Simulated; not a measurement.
Total energies of C2H9BSi, SMILES `CB(C)[SiH3]`.

Z-matrix (Å, degrees):
```
C
B 1 1.561
H 1 1.092 2 115.9
H 1 1.103 2 104.3 3 115.7
H 1 1.094 2 114.1 3 -129.1
C 2 1.561 1 120.7 3 153.1
Si 2 2.032 1 118.6 3 -25.5
H 6 1.094 2 114.5 1 17.0
H 6 1.093 2 114.8 1 145.5
H 6 1.103 2 105.1 1 -99.5
H 7 1.491 2 114.5 1 -162.0
H 7 1.493 2 111.8 1 -38.9
H 7 1.495 2 108.5 1 78.3
```

Total charge 0; spin multiplicity 1. The geometry is a stationary point of PBE0-D4/def2-TZVP. Basis def2-TZVPP.

RPA on PBE orbitals: Hartree–Fock energy of these orbitals -394.58719 Eh, correlation -1.07314 Eh (frozen core).

| functional | energy without D4 (Eh) | D4 term (kJ/mol) |
| --- | --- | --- |
| LDA (SPW92) | -393.75108 | – |
| PBE | -395.68329 | -22.7 |
| revPBE | -395.91042 | -69.9 |
| BLYP | -395.92740 | -49.6 |
| r2SCAN | -395.90582 | -5.8 |
| B97M-V | -395.94895 | – |
| PBE0 | -395.74137 | -19.2 |
| B3LYP | -396.04366 | -36.3 |
| r2SCANh | -395.90200 | -6.1 |
| r2SCAN0 | -395.89712 | -6.8 |
| HSE06 (plane-wave form) | -395.72692 | -17.9 |
| BHLYP | -395.94063 | -27.2 |
| CAM-B3LYP | -395.94202 | -19.5 |
| LC-ωPBE | -395.84688 | – |
| ωB97X-V | -395.93246 | – |
| ωB97M-V | -395.90412 | – |
| B2PLYP | -395.77147 | – |
| PBE-QIDH | -395.64082 | – |

B3LYP takes the VWN-RPA correlation (the form of Gaussian; ORCA's B3LYP/G). HSE06 is the plane-wave form, built on full-range PBE exchange. The double hybrids freeze the cores in their second-order part.

LC-ωPBE has ω = 0.4 bohr⁻¹.

Wall times of runs on this molecule (13 atoms): PBE0-D4/def2-TZVPP single point, 2.2 s; wB97X-V/def2-TZVPP single point, 6 s; B97M-V/def2-TZVPP single point, 7 s; wB97M-V/def2-TZVPP single point, 9 s; PBE0-D4/def2-TZVP relaxation, 44 s; PBE0-D4/def2-TZVP vibrational analysis, 1.8 min. They ran on 4 threads of Arm Neoverse V2. The hosts were shared, so the times are rough. The program was a development build.
